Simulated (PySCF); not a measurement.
Ligands exchanged one at a time, Sn OCH3-SH. Isolated molecules, 0 K electronic values unless said otherwise. One relaxed conformer stands for each flexible species; it need not be the lowest. Strings in code marks are SMILES.

The S1–T1 gap (TDA) from two functionals at the same geometries (PBE0-D3(BJ)/def2-SVP), both in PySCF: PBE-D3(BJ)/def2-TZVP and PBE0-D3(BJ)/def2-TZVP. Excitations are Tamm–Dancoff values on a coarser integration grid. The basis has no diffuse functions, so Rydberg states are missing or too high.

| species | PBE-D3(BJ)/def2-TZVP (eV) | PBE0-D3(BJ)/def2-TZVP (eV) |
|---|---|---|
| 1 of 4 OCH3 replaced by SH (`C[O][Sn]([O]C)([O]C)[SH]`) | 0.26 | 0.45 |
| 2 of 4 OCH3 replaced by SH (`C[O][Sn]([SH])([SH])[O]C`) | 0.24 | 0.43 |
| 3 of 4 OCH3 replaced by SH (`C[O][Sn]([SH])([SH])[SH]`) | 0.22 | 0.44 |
| 4 of 4 OCH3 replaced by SH (`[SH][Sn]([SH])([SH])[SH]`) | 0.32 | 0.42 |

Over these rows, drawn at random from the members with no instability flagged (it was tested for open shells, ions and some series alone), PBE minus PBE0-D3(BJ): mean -0.18 eV, from -0.23 eV to -0.10 eV.
